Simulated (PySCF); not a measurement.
Stepwise substitution at one centre (Al CH3-I). Gas-phase values, no solvent. Strings in code marks are SMILES.

The S1–T1 gap (TDA) from two functionals at the same geometries (PBE0-D3(BJ)/def2-TZVP), both in PySCF: PBE-D3(BJ)/def2-TZVP and ωB97X-D3(BJ)/def2-TZVP. Excitations are Tamm–Dancoff values on a coarser integration grid. The basis has no diffuse functions, so Rydberg states are missing or too high. Spin–orbit coupling is left out; in the iodides it can mix and split these states by as much as the gaps shown.

| species | PBE-D3(BJ)/def2-TZVP (eV) | ωB97X-D3(BJ)/def2-TZVP (eV) |
|---|---|---|
| 0 of 3 CH3 replaced by I (`[CH3][Al]([CH3])[CH3]`) | 0.28 | 0.26 |
| 1 of 3 CH3 replaced by I (`[CH3][Al]([CH3])[I]`) | 0.12 | 0.15 |
| 2 of 3 CH3 replaced by I (`[I][Al]([I])[CH3]`) | 0.11 | 0.11 |
| 3 of 3 CH3 replaced by I (`[I][Al]([I])[I]`) | 0.24 | 0.26 |

Over these rows, the whole series, with no instability flagged (it was tested for open shells, ions and some series alone), PBE minus ωB97X-D3(BJ): mean -0.01 eV, from -0.03 eV to +0.02 eV.
